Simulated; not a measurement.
Values are calculated unless marked as measured or tabulated.
Valence configurations of Pu (all share [Rn]). Code: a radial shooting solver on a logarithmic mesh with Libxc functionals. Model: Dirac Kohn-Sham, BLYP, spin-unpolarised, spherical densities, finite nucleus; open shells fill j = l - 1/2 first; Fermi nuclear charge, rms radius 5.8948 fm. Order these by energy: 5f5.5 6d0.5 7s2; 5f6 7s2; 5f5 7s2 7p1; 5f4 6d3 7s1; 5f4 6d2 7s2; 5f5 6d1 7s2; 5f5 6d3; 5f6 6d2.

Answer. From the lowest, in eV above it: 5f6 7s2 0.000; 5f5.5 6d0.5 7s2 0.487; 5f5 6d1 7s2 1.534; 5f5 7s2 7p1 2.731; 5f6 6d2 4.809; 5f4 6d2 7s2 5.463; 5f5 6d3 5.728; 5f4 6d3 7s1 7.043. NIST lists [Rn] 5f6 7s2 as the ground configuration; this level of theory agrees among the configurations tried. The energies are those of spherical spin-averaged densities, not of single terms. No valid solution was reached for [Rn] 5f7 7p1; [Rn] 5f7 7s1.

Timing: 10 timed runs behind this (2 unconverged or failed) lasted 0.19 to 2 s of wall time each (median 0.2 s), on one thread (processor not recorded).
